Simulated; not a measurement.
Relaxation of C2H9NOSi2 (15 atoms, charge 0, multiplicity 1), to a largest force component of 0.02 eV/Å in at most 50 steps.

Theory: RKS B3LYP/STO-3G.

```xyz
15
Properties=species:S:1:pos:R:3:forces:R:3
C -2.171 0.219 1.727 -11.68 5.03 5.93
N -1.093 -0.248 1.366 5.61 -1.61 -1.23
Si -0.879 -0.471 -0.354 4.73 1.00 -1.04
O -1.451 -1.948 -0.614 -2.17 -2.32 -2.33
Si 1.399 -0.421 -0.960 -0.50 -0.85 0.72
C 2.118 1.226 -0.432 -1.34 -0.82 1.41
H -3.003 0.559 1.025 1.31 -0.70 -1.38
H -0.709 -0.314 2.330 2.92 -1.30 -1.02
H -1.621 0.578 -1.020 -0.35 -0.18 0.05
H -1.385 -2.586 0.140 0.33 -0.21 0.94
H 1.536 -0.583 -2.394 0.15 -0.01 0.06
H 2.164 -1.518 -0.273 -0.66 0.89 -0.65
H 3.127 1.296 -0.720 2.05 0.18 -0.27
H 2.022 1.367 0.669 0.24 -0.05 -0.72
H 1.603 2.031 -0.912 -0.65 0.95 -0.46
```

Q: Where does it end, and by what steps?

A: The run converged. Limits of this set-up: minimal basis. After 9 steps the energy has fallen by 2.776 eV; H10 moved furthest, 0.47 Å. The start is strongly strained (largest force component 12 eV/Å).

```json
{"step": "0", "energy less start (eV)": "0.0000", "largest force component (eV/Å)": "11.675", "accepted": "yes"}
{"step": "1", "energy less start (eV)": "-2.0929", "largest force component (eV/Å)": "2.534", "accepted": "yes"}
{"step": "2", "energy less start (eV)": "-2.5923", "largest force component (eV/Å)": "1.557", "accepted": "yes"}
{"step": "3", "energy less start (eV)": "-2.7120", "largest force component (eV/Å)": "0.766", "accepted": "yes"}
{"step": "4", "energy less start (eV)": "-2.7556", "largest force component (eV/Å)": "0.515", "accepted": "yes"}
{"step": "5", "energy less start (eV)": "-2.7596", "largest force component (eV/Å)": "0.311", "accepted": "yes"}
{"step": "6", "energy less start (eV)": "-2.7377", "largest force component (eV/Å)": "0.524", "accepted": "no"}
{"step": "7", "energy less start (eV)": "-2.7756", "largest force component (eV/Å)": "0.090", "accepted": "yes"}
{"step": "8", "energy less start (eV)": "-2.7761", "largest force component (eV/Å)": "0.020", "accepted": "yes"}
{"step": "9", "energy less start (eV)": "-2.7763", "largest force component (eV/Å)": "0.016", "accepted": "yes"}
```

```xyz
15
Properties=species:S:1:pos:R:3
C -2.217 0.490 2.003
N -1.159 -0.098 1.369
Si -0.900 -0.543 -0.380
O -1.647 -2.053 -0.697
Si 1.330 -0.428 -0.866
C 2.077 1.230 -0.385
H -2.940 0.678 1.130
H -0.371 -0.354 2.019
H -1.706 0.401 -1.124
H -1.087 -2.744 -0.190
H 1.527 -0.651 -2.282
H 2.029 -1.483 -0.164
H 3.149 1.255 -0.619
H 1.969 1.427 0.689
H 1.601 2.059 -0.925
```

Run time: 22 s on 1 thread of AMD EPYC 9R45 96-Core Processor (Zen 5) (shared host), peak memory 0.17 GiB.
